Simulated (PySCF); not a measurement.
C4H10GeO.
SMILES: `C=[C](C)[GeH2][O]C`

The closed-shell SCF was solved with PySCF and density fitting under several settings on one GFN2-xTB geometry (grid level 2 and gas phase unless stated).

| settings | basis functions | SCF cycles | E (Eh) | HOMO (eV) | LUMO (eV) | dipole (D) |
| --- | --- | --- | --- | --- | --- | --- |
| PBE0/pcSseg-1 | 176 | 12 | -2309.8613 | -7.55 | -0.12 | 0.61 |
| PBE0/def2-SVPD | 221 | 12 | -2309.6907 | -7.62 | -0.23 | 0.60 |
| HF/pcseg-1 | 147 | 11 | -2307.1627 | -10.04 | 3.56 | 0.87 |
| PBE/cc-pVDZ, grid level 3, energy threshold 1e-06 Eh | 147 | 9 | -2309.9909 | -5.77 | -0.95 | 0.45 |
| LDA/3-21G, IEF-PCM cyclohexane | 87 | 13 | -2294.1574 | -5.38 | -0.79 | 0.76 |

Problem. Estimate the rows for these settings: (1) PBE0/ANO-RCC-VDZP, energy threshold 1e-07 Eh; (2) HSE06/cc-pVDZ, IEF-PCM water; (3) HF/cc-pVDZ.

Solution. 
| settings | basis functions | SCF cycles | E (Eh) | HOMO (eV) | LUMO (eV) | dipole (D) |
| --- | --- | --- | --- | --- | --- | --- |
| PBE0/ANO-RCC-VDZP, energy threshold 1e-07 Eh | 147 | 9 | -2296.9861 | -7.54 | -0.02 | 0.71 |
| HSE06/cc-pVDZ, IEF-PCM water | 147 | 11 | -2310.0989 | -7.03 | -0.34 | 0.82 |
| HF/cc-pVDZ | 147 | 11 | -2307.4846 | -9.97 | 3.77 | 0.76 |

Problem. Over all rows, what range does the HOMO–LUMO gap span?

Solution. From 4.59 eV (LDA/3-21G, IEF-PCM cyclohexane) to 13.74 eV (HF/cc-pVDZ). The functional of the narrowest has no exact exchange, that of the widest 100 % exact exchange.

Problem. And the dipole moment?

Solution. From 0.45 D (PBE/cc-pVDZ, grid level 3, energy threshold 1e-06 Eh) to 0.87 D (HF/pcseg-1); the largest is 1.93 times the smallest, and the median is 0.73 D.

Problem. Compare two rows with the functional PBE0: PBE0/ANO-RCC-VDZP, energy threshold 1e-07 Eh and PBE0/def2-SVPD. Which energy is lower, and by how much?

Solution. PBE0/def2-SVPD (221 functions) lies 12.7046 Eh or 7972 kcal/mol below PBE0/ANO-RCC-VDZP, energy threshold 1e-07 Eh (147 functions).

Cycle counts include a coarse-grid stage where the run had one. ANO-RCC sets were contracted for a scalar-relativistic Hamiltonian, but ran non-relativistically here. At HF/cc-pVDZ the closed-shell solution lies near or past a triplet instability. The structure is a single GFN2-xTB conformer; no vibrational corrections.

Conformer computed: `[CH2:1]=[C:2]([CH3:3])[GeH2:4][O:5][CH3:6]`: C1–C2–Ge4–O5 128°, C2–Ge4–O5–C6 177°.

Timing: 8 timed runs behind this (inputs of 16 atoms) needed 8.5 to 74 s of wall time each (median 32 s), on one thread of Arm Neoverse N1 or Intel Xeon Platinum 8488C. Of these: LDA/3-21G NMR shielding, 8.5 s; HF/pcseg-1 NMR shielding, 13 s; HSE06/cc-pVDZ NMR shielding, 27 s; PBE0/ANO-RCC-VDZP NMR shielding, 36 s; PBE0/pcSseg-1 NMR shielding, 48 s; TDDFT PBE0/def2-SVPD, 74 s. Each time covers all that its run computed. The hosts were shared, so the times are rough.
